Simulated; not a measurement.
Atom: Yb, charge 0, multiplicity 1.

Wanted: ionisation energy (to the doublet state of charge +1; each state is the SCF solution reached for its spin), in eV. UHF or UKS for open shells. Spin-orbit coupling is left out. Past Kr the def2 sets carry scalar-relativistic core potentials. 

```tsv
level	program	ionisation energy (eV)
SVWN5/def2-TZVP	unnamed code	6.39
PBE/def2-TZVP	unnamed code	?
r2SCAN/def2-TZVP	unnamed code	?
B3LYP/def2-TZVP	unnamed code	6.24
PBE0/def2-TZVP	unnamed code	6.04
wB97M-V/def2-TZVP	unnamed code	6.22
```

**Question.** Complete the blanks.

**Answer.** 
- PBE/def2-TZVP, ionisation energy (eV): 6.18
- r2SCAN/def2-TZVP, ionisation energy (eV): 5.97

The program is a quantum-chemistry and plane-wave code.
